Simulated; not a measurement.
Reactions of `BBBr`.

Program: an electronic-structure code. Geometries: PBE0-D4/def2-TZVP. ΔE: electronic, gas phase. CCSD(T)/CBS is the MP2 limit (def2-TZVPP, def2-QZVPP) plus CCSD(T) − MP2 in def2-TZVPP, frozen cores. This one scheme is used for every species. DFT in def2-TZVPP. Open shells (•) are unrestricted, without spin–orbit coupling. For Br, Ge outer-core shells are correlated without core-valence functions, which leaves a few kJ/mol of doubt a bond. Scalar relativity is left out up to krypton. One conformer a species, not always the lowest.

| reaction | PBE-D4 (eV) |
| --- | --- |
| `BBBr` + `C=C[SiH2]N` → `BN[SiH2]C=C` + `BBr` | -1.45 |
| `BBBr` + NH₃ → `BBN` + HBr | -0.41 |
| `BBBr` + CH₃NH₂ → `CNBBr` + BH₃ | -1.46 |
| `BBBr` + `[CH3][GeH2][F]` → `B[CH2][GeH2][F]` + `BBr` | -0.16 |
| `BBBr` + `FC1(F)C=C1` → `BC1(F)C=C1` + `FBBr` | -2.13 |
| `BBBr` → `[BH]Br`• + `[BH2]`• | 4.62 |
| `BBBr` + HCl → `BBCl` + HBr | -0.03 |
| `BBBr` + `C[Si]1(O)[BH][AlH]1` → `BB(O)Br` + `C[SiH]1[BH][AlH]1` | -0.39 |
| `BBBr` + CH₃OH → `COBBr` + BH₃ | -1.39 |
| `BBBr` + H₂ → `BB` + HBr | 0.72 |

(1) Give the CCSD(T)/CBS values in the same order. (Estimate.)

Largest T1 diagnostic: 0.014, for `C[SiH]1[BH][AlH]1`.

Answers

(1) Computed: -1.54, -0.36, -1.58, -0.25, -2.27, 4.64, -0.01, -0.32, -1.52, 0.73 eV.

Wall-clock times of runs on species here (2 to 13 atoms): PBE-D4/def2-TZVPP single point (26 runs), 0.1 to 6 s each; PBE0-D4/def2-TZVP vibrational analysis (25 runs), 0.15 s to 5.3 min each. They ran on 2 to 4 threads of various AMD EPYC, Arm Neoverse and Intel Xeon processors (where recorded). Some hosts were shared, and the program was a development build.
